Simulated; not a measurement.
Z-matrix (Å, degrees):
```
Si
Si 1 2.3492
Si 1 2.3492 2 109.97
Si 1 2.3514 2 109.33 3 120.05
Si 1 2.3514 2 109.33 4 119.90
Si 4 2.3584 1 109.34 2 179.97
H 6 1.5118 4 108.86 1 179.86
Si 5 2.3584 1 109.34 2 -59.59
H 8 1.5118 5 108.86 1 179.86
Si 4 2.3584 1 109.34 2 59.59
H 10 1.5118 4 108.86 1 -179.87
Si 5 2.3584 1 109.35 2 -179.96
H 12 1.5118 5 108.86 1 -179.87
Si 5 2.3590 1 109.45 2 60.23
H 14 1.5118 5 108.89 1 180.00
Si 4 2.3590 1 109.45 2 -60.22
H 16 1.5118 4 108.89 1 180.00
Si 2 2.3591 1 111.07 3 180.00
C 18 1.9063 2 109.21 1 180.00
H 19 1.1086 18 110.56 2 180.00
H 19 1.1088 20 108.66 18 121.08
H 19 1.1088 20 108.66 21 117.83
Si 3 2.3591 1 111.07 2 -179.99
C 23 1.9063 3 109.21 1 179.99
H 24 1.1086 23 110.56 3 179.95
H 24 1.1088 25 108.66 23 121.09
H 24 1.1088 25 108.66 26 117.83
Si 3 2.3592 1 109.40 2 -59.58
H 28 1.5129 3 109.01 1 179.73
Si 2 2.3592 1 109.39 3 -59.59
H 30 1.5129 2 109.01 1 179.73
Si 2 2.3592 1 109.40 3 59.59
H 32 1.5129 2 109.01 1 -179.73
Si 3 2.3592 1 109.39 2 59.59
H 34 1.5129 3 109.01 1 -179.73
Si 8 2.3594 9 109.74 5 -123.60
H 36 1.5039 8 112.60 9 50.14
H 36 1.5110 37 107.85 8 118.17
Si 6 2.3594 7 109.74 4 -123.60
H 39 1.5039 6 112.60 7 50.13
H 39 1.5110 40 107.85 37 -179.96
Si 10 2.3597 11 109.87 4 -123.78
H 42 1.5053 10 112.32 11 49.30
H 42 1.5124 43 107.30 10 117.34
Si 30 2.3597 31 109.55 22 163.72
H 45 1.5039 30 112.58 31 -50.00
H 45 1.5111 46 107.81 30 -118.24
Si 12 2.3597 13 109.88 5 -123.80
H 48 1.5053 12 112.33 13 49.26
H 48 1.5124 49 107.30 12 117.33
Si 6 2.3597 7 109.87 4 123.76
H 51 1.5053 6 112.31 7 -49.33
H 51 1.5124 52 107.31 6 -117.34
Si 8 2.3597 9 109.87 5 123.79
H 54 1.5053 8 112.32 9 -49.28
H 54 1.5124 55 107.30 8 -117.34
Si 28 2.3598 29 109.56 27 163.83
H 57 1.5039 28 112.62 29 -49.87
H 57 1.5111 58 107.81 46 -179.99
Si 30 2.3600 31 109.58 22 -84.04
H 60 1.5040 30 112.57 31 50.03
H 60 1.5111 61 107.81 43 179.74
Si 34 2.3600 35 109.58 26 84.11
H 63 1.5040 34 112.58 35 -50.00
H 63 1.5111 64 107.81 52 -179.70
Si 28 2.3600 29 109.58 27 -83.98
H 66 1.5040 28 112.58 29 50.07
H 66 1.5111 67 107.81 49 179.74
Si 32 2.3600 33 109.58 21 84.04
H 69 1.5040 32 112.59 33 -50.05
H 69 1.5111 70 107.81 55 -179.70
```
Charge 0, spin multiplicity 1.

Problem. Predict the LUMO, HOMO–LUMO gap, total energy, dipole moment and HOMO from PBE0-D3(BJ)/def2-SVP // PBE-D3(BJ)/def2-SVP.

Solution. 
LUMO: -1.75 eV
HOMO–LUMO gap: 5.32 eV
total energy: -231022.82 eV
dipole moment: 0.77 D
HOMO: -7.07 eV
